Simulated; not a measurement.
Species: Th LXXXVIII. Configuration: [He] 2s1. Calculated with a radial shooting solver on a logarithmic mesh with Libxc functionals: Dirac Kohn-Sham, LB94 model potential, spin-unpolarised, spherical densities, finite nucleus; Fermi nuclear charge, rms radius 5.7848 fm.

Normalised radial functions P(r) = r R(r) (large component), r in bohr:

r	1s1/2	2s1/2
0.0006118	1.9228	0.8114
0.0007354	2.1877	0.9211
0.0008839	2.4829	1.0424
0.001063	2.8097	1.1755
0.001287	3.1850	1.3263
0.001547	3.5768	1.4812
0.00186	3.9974	1.6436
0.002236	4.4420	1.8098
0.002709	4.9224	1.9809
0.003256	5.3858	2.1337
0.003914	5.8346	2.2637
0.004705	6.2458	2.3553
0.005656	6.5911	2.3892
0.006853	6.8448	2.3375
0.008237	6.9481	2.1772
0.009901	6.8790	1.8810
0.0119	6.6090	1.4250
0.01442	6.0986	0.7642
0.01733	5.4004	-0.0418
0.02083	4.5373	-0.9834
0.02504	3.5786	-1.9910
0.03035	2.5756	-2.9960
0.03648	1.7113	-3.7728
0.04384	1.0182	-4.2261
0.0527	0.5305	-4.2554
0.06386	0.2266	-3.8164
0.07676	0.0824	-3.0443
0.09226	0.0237	-2.1208
0.1109	0.0052	-1.2626
0.1344	0.0007	-0.6032
0.1615	0.0001	-0.2373
0.1942	0.0000	-0.0718

1s1/2: eigenvalue -122801 eV, 0 radial nodes, <r> = 0.0140 bohr, 90 % of the charge inside 0.0259 bohr. 2s1/2: eigenvalue -31167 eV, 1 radial node at r = 0.0172 bohr, <r> = 0.0561 bohr, 90 % of the charge inside 0.0882 bohr.

Run time: the calculation behind this needed 0.02 s (wall time) on one thread (processor not recorded).
